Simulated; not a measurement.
All-electron atom: Tc4+ in [Kr] 4d1 5s2 (not the ground configuration). All-electron calculation, scalar-relativistic Kohn-Sham, BLYP, spin-polarised, spherical densities, finite nucleus; open shells are filled with parallel spins first (spin-orbit coupling, left out, can overturn this in heavy ions); Fermi nuclear charge, rms radius 4.4112 fm. Program: a radial shooting solver on a logarithmic mesh with Libxc functionals.

Normalised radial functions P(r) = r R(r), r in bohr:

r           4p up  4p down
0.002036   0.0020   0.0020
0.003112   0.0043   0.0043
0.004755   0.0092   0.0092
0.007265   0.0195   0.0195
0.01101    0.0399   0.0400
0.01683    0.0797   0.0798
0.02572    0.1493   0.1496
0.0393     0.2518   0.2522
0.05957    0.3536   0.3542
0.09102    0.3567   0.3574
0.1391     0.1107   0.1108
0.2125    -0.3568  -0.3576
0.3222    -0.5781  -0.5790
0.4923    -0.0472  -0.0464
0.7523     0.8444   0.8464
1.15       1.0353   1.0340
1.757      0.4850   0.4849
2.663      0.0864   0.0874
4.069      0.0038   0.0039
6.218      0.0000   0.0000

4p up: eigenvalue -100.18 eV, 2 radial nodes at r = 0.155, 0.504 bohr, <r> = 1.12 bohr, 90 % of the charge inside 1.64 bohr. 4p down: eigenvalue -99.206 eV, 2 radial nodes at r = 0.155, 0.503 bohr, <r> = 1.12 bohr, 90 % of the charge inside 1.64 bohr.

Run time: the run behind this took 0.25 s of wall time on one thread (processor not recorded).
